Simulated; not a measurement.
Ra30+, configuration [Kr] 4d10 4f12.

All-electron calculation, non-relativistic Kohn-Sham, PBE, spin-polarised, spherical densities, point nucleus; open shells are filled with parallel spins first (spin-orbit coupling, left out, can overturn this in heavy ions); relativity is left out, which matters for an element this heavy. Program: a radial shooting solver on a logarithmic mesh with Libxc functionals.

Energy parts (hartree):
total: -22684.5026
kinetic: 22680.9040
electron-nucleus: -51904.5368
Hartree: 6910.2316
exchange-correlation: -371.1014

Orbitals (lengths in bohr, moments of r in powers of bohr):
\begin{tabular}{lrrr}
orbital & occ. & eigenvalue (hartree) & <r^2> \\ \hline
1s up & 1 & -3397.985 & 0.0003947 \\
1s down & 1 & -3397.985 & 0.0003947 \\
2s up & 1 & -610.0759 & 0.006080 \\
2s down & 1 & -610.0692 & 0.006080 \\
2p up & 3 & -590.4205 & 0.004470 \\
2p down & 3 & -590.4167 & 0.004469 \\
3s up & 1 & -174.6845 & 0.03679 \\
3s down & 1 & -174.5724 & 0.03677 \\
3p up & 3 & -165.1891 & 0.03363 \\
3p down & 3 & -165.0880 & 0.03361 \\
3d up & 5 & -147.4873 & 0.02554 \\
3d down & 5 & -147.4158 & 0.02552 \\
4s up & 1 & -64.89706 & 0.1620 \\
4s down & 1 & -64.78424 & 0.1622 \\
4p up & 3 & -60.56791 & 0.1623 \\
4p down & 3 & -60.45453 & 0.1625 \\
4d up & 5 & -52.55233 & 0.1599 \\
4d down & 5 & -52.43503 & 0.1602 \\
4f up & 7 & -41.61823 & 0.1463 \\
4f down & 5 & -41.48395 & 0.1467 \\
\end{tabular}

The highest occupied level is 4f down at -1128.8 eV. Summed over all electrons, <r^2> = 5.227 bohr^2, which gives a Langevin (diamagnetic) susceptibility term of -4.14 x 10^-6 cm^3/mol. The electron density at the nucleus is 4.905e+05 e/bohr^3.

The calculation behind this took 0.16 s (wall time) on one thread (processor not recorded).
